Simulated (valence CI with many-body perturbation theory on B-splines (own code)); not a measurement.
# Cn9+: one-electron terms

Computed by relativistic CI+MBPT: three valence electrons over a frozen Dirac-Fock core [Rn] 5f14, a basis of 9 s, 9 p, 10 d, 8 f, 5 g, 3 h, 1 i functions for each j, with the one-electron correlation potential Σ1 (screened to all orders), the two-electron term Σ2, the three-electron term Σ3, Breit, model QED; selected single and double excitations, second order for the rest, scaled by the run's own slope (own B-spline code, finite nucleus).

No measured spectrum was set against this ion. As an estimate, terms of the open shell hold to 2 to 4 % of their energy, and close levels can change places. Core correlation moves these levels by up to 14000 cm⁻¹, and in measured spectra 5 to 20 % of such shifts remained as error; rates that hang on mixing are uncertain with them. The list stops below the first excitations out of the core. The start configuration was taken from a lighter ion of the sequence.

These are the spectroscopic orbitals of the CI (the correlating ones are not listed), shaped by the core and the other valence electrons. h is the expectation value of the core's Dirac-Fock operator, without the valence repulsion; Σ1 is computed up to l = 3 at one energy for each symmetry, that of its lowest orbital but kept below the first core excitation, so for empty shells it is not the orbital's own correlation shift; Breit and QED include the response of the core.

| Orbital | h (hartree) | Σ1 (cm⁻¹) | Breit (cm⁻¹) | QED (cm⁻¹) | ⟨r⟩ (bohr) |
| --- | --- | --- | --- | --- | --- |
| 7s1/2 | -5.3559 | -14393 | 986 | 947 | 1.819 |
| 8s1/2 | -3.221 | -4385 | 415 | 384 | 3.067 |
| 9s1/2 | -2.1717 | -2102 | 223 | 208 | 4.571 |
| 7p1/2 | -4.7901 | -13296 | 1419 | 136 | 1.985 |
| 8p1/2 | -2.9558 | -4521 | 656 | 63.5 | 3.275 |
| 9p1/2 | -2.0213 | -2219 | 350 | 35.3 | 4.852 |
| 7p3/2 | -4.2373 | -7962 | 411 | 131 | 2.270 |
| 8p3/2 | -2.6896 | -3174 | 208 | 66.6 | 3.614 |
| 9p3/2 | -1.8701 | -1657 | 153 | 38.5 | 5.258 |
| 6d3/2 | -6.1763 | -16643 | 713 | -261 | 1.358 |
| 7d3/2 | -3.4693 | -4677 | 280 | -59.0 | 2.633 |
| 8d3/2 | -2.2911 | -2167 | 150 | -28.7 | 4.124 |
| 6d5/2 | -5.9841 | -13953 | 225 | -157 | 1.413 |
| 7d5/2 | -3.3883 | -4427 | 123 | -30.8 | 2.704 |
| 8d5/2 | -2.2481 | -2114 | 73.5 | -14.6 | 4.210 |
| 6f5/2 | -3.9719 | -13579 | -94.9 | -107 | 1.983 |
| 7f5/2 | -2.5406 | -4774 | -34.5 | -50.1 | 3.449 |
| 6f7/2 | -3.9452 | -12121 | -208 | -86.6 | 2.003 |
| 7f7/2 | -2.525 | -4308 | -90.1 | -39.8 | 3.475 |
| 5g7/2 | -3.1615 |  | -287 | -59.8 | 2.132 |
| 5g9/2 | -3.1667 |  | -310 | -57.6 | 2.127 |

Among the shells of the start configuration 6d3, Σ1 is largest in size for 6d3/2, where it is 1.2 % of h.

Lowest root of each symmetry, sizes in configuration state functions:

| J | Parity | Roots | Reference | Variational | Second order | Change by selected CI (cm⁻¹) | Change by second order (cm⁻¹) |
| --- | --- | --- | --- | --- | --- | --- | --- |
| 1/2 | even | 5 | 46 | 5729 | 26296 | -3208 | -3 |
| 3/2 | even | 10 | 75 | 10084 | 56239 | -3034 | -2 |
| 5/2 | even | 10 | 84 | 11789 | 69001 | -2216 | -2 |
| 7/2 | even | 6 | 73 | 10732 | 63079 | -2901 | -4 |
| 9/2 | even | 5 | 57 | 9330 | 56115 | -3183 | -5 |
| 11/2 | even | 1 | 32 | 5126 | 32229 | -3604 | -7 |
| 1/2 | odd | 3 | 37 | 5605 | 27043 | -3956 | -5 |
| 3/2 | odd | 4 | 63 | 9134 | 46815 | -3075 | -5 |
| 5/2 | odd | 4 | 69 | 10220 | 58734 | -2327 | -4 |
| 7/2 | odd | 3 | 62 | 9753 | 62655 | -2426 | -6 |
| 9/2 | odd | 2 | 44 | 8385 | 63547 | -3507 | -9 |

Run time: the calculation behind this took 2.6 min of wall time on one thread of Intel Xeon at 2.3 GHz. The host was shared, so the time is rough.
